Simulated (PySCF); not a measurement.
## Frontier levels across methods

Species: C3H5FN2Si.
Cartesian coordinates in Å at the PBE0-D3(BJ)/def2-SVP level; atoms count from 1:
```xyz
12
C3H5FN2Si angstrom
F     -0.2409    1.8632    0.1021
C     -0.6123    0.6063   -0.0539
C     -1.8402    0.0233   -0.1789
N     -1.6636   -1.3313   -0.3199
C     -0.3791   -1.5395   -0.2800
N      0.3460   -0.3735   -0.1150
Si     2.1148   -0.1740    0.0008
H     -2.8183    0.4998   -0.1743
H      0.1146   -2.5084   -0.3636
H      2.6544   -1.5519   -0.1398
H      2.4629    0.4114    1.3227
H      2.5861    0.7088   -1.0991
```

Basis pcSseg-1 throughout (PySCF), one geometry. Isolated species at its PBE0-D3(BJ)/def2-SVP geometry, gas phase.

Task: How do the orbital energies, the gap and the dipole change with the method?

Result: 
| method | kind | HOMO (eV) | LUMO (eV) | gap (eV) | μ (D) | SCF cycles |
| --- | --- | --- | --- | --- | --- | --- |
| KT2 | GGA | -5.61 | -1.01 | 4.60 | 3.12 | 17 |
| BP86 | GGA | -5.73 | -0.93 | 4.80 | 3.16 | 15 |
| B3LYP | global hybrid | -6.51 | -0.22 | 6.29 | 3.20 | 14 |
| PBE0 | global hybrid | -6.73 | -0.04 | 6.70 | 3.25 | 14 |
| CAM-B3LYP | range-separated hybrid | -8.02 | 1.01 | 9.03 | 3.28 | 13 |
| wB97X-D | range-separated hybrid | -8.58 | 1.78 | 10.35 | 3.30 | 14 |
| HF | Hartree–Fock | -8.97 | 3.17 | 12.14 | 3.29 | 12 |
| LC-wPBE | range-separated hybrid | -9.37 | 2.19 | 11.55 | 3.37 | 14 |

The HOMO spans 3.76 eV, from KT2 down to LC-wPBE, and the gap runs from 4.60 eV (KT2) to 12.14 eV (HF). Over the methods KT2 (0 %), BP86 (0 %), B3LYP (20 %), PBE0 (25 %), HF (100 %), a straight line through the gap against the share of exact exchange rises by 0.74 eV for each 10 % (correlation coefficient 0.999). The dipole ranges from 3.12 D (KT2) to 3.37 D (LC-wPBE). This basis has no diffuse functions.

The vertical ΔSCF ionisation energy at CAM-B3LYP/def2-SVPD is 8.91 eV; −ε(HOMO) comes closest to it with HF (8.97 eV).

Run times: 9 timed runs behind this (inputs of 12 atoms) took 5.9 to 65 s of wall time each (median 16 s), on one thread of Arm Neoverse V2. Among them: HF/pcSseg-1 NMR shielding, 5.9 s; wB97X-D/pcSseg-1 NMR shielding, 15 s; CAM-B3LYP/pcSseg-1 NMR shielding, 16 s; KT2/pcSseg-1 NMR shielding, 19 s; PBE0/pcSseg-1 NMR shielding, 19 s; TDDFT CAM-B3LYP/def2-SVPD, 65 s. The times give a sense of scale, and aren't a controlled comparison. The hosts were shared with other jobs.
